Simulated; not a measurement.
Ionisation ladder of caesium, from Cs XXXVII to Cs XLVII. Each ion is in the ground configuration listed by NIST, and IE = E(next ion) - E(this ion). Calculated with a radial shooting solver on a logarithmic mesh with Libxc functionals: scalar-relativistic Kohn-Sham, r2SCAN, spin-polarised, spherical densities, finite nucleus; open shells are filled with parallel spins first (spin-orbit coupling, left out, can overturn this in heavy ions); meta-GGA in the generalised Kohn-Sham scheme; Fermi nuclear charge, rms radius 4.8041 fm.

species,configuration,E (hartree),"IE, Delta-SCF (eV)",-e(HOMO) (eV),HOMO,<r> HOMO (bohr),"IE, NIST (eV)",kind,error (eV)
Cs XXXVII,[Ar] 3d1,-6778.8645,2410.6,2365.6,3d up,0.239,2422,theory,-11.4
Cs XXXVIII,[Ar],-6690.2751,2716.8,2677.5,3p,0.267,2683,theory,+33.8
Cs XXXIX,[Ne] 3s2 3p5,-6590.4354,2796.9,2758.0,3p down,0.266,2767,theory,+29.9
Cs XL,[Ne] 3s2 3p4,-6487.6494,2875.5,2837.6,3p down,0.264,2859,theory,+16.5
Cs XLI,[Ne] 3s2 3p3,-6381.9772,2989.4,2948.7,3p up,0.262,2945,theory,+44.4
Cs XLII,[Ne] 3s2 3p2,-6272.1184,3072.2,3031.8,3p up,0.260,3118,theory,-45.8
Cs XLIII,[Ne] 3s2 3p1,-6159.2173,3153.3,3114.0,3p up,0.258,3214,theory,-60.7
Cs XLIV,[Ne] 3s2,-6043.3357,3396.6,3366.3,3s,0.265,3392,theory,+4.6
Cs XLV,[Ne] 3s1,-5918.5116,3488.1,3457.6,3s up,0.264,3485,theory,+3.1
Cs XLVI,[Ne],-5790.3254,8124.1,8013.3,2p,0.0959,7989,theory,+135.1
Cs XLVII,[He] 2s2 2p5,-5491.7687,8348.8,8239.4,2p down,0.0953,8224,theory,+124.8

Reference values: NIST Atomic Spectra Database (exp. = measured, semi-emp. = semi-empirical, theory = theoretical value adopted there). The ionisation energy per charge of the ion left behind rises most, in proportion, at Cs XLVI ([Ne]), from 77.514 to 176.61 eV. Open shells are spherical and high-spin; term and fine-structure splittings are not resolved. Spin-orbit splitting is averaged out at the scalar-relativistic level.

Cost: 12 timed runs behind this took 0.06 to 3.8 s of wall time each (median 0.09 s), on one thread (processor not recorded).
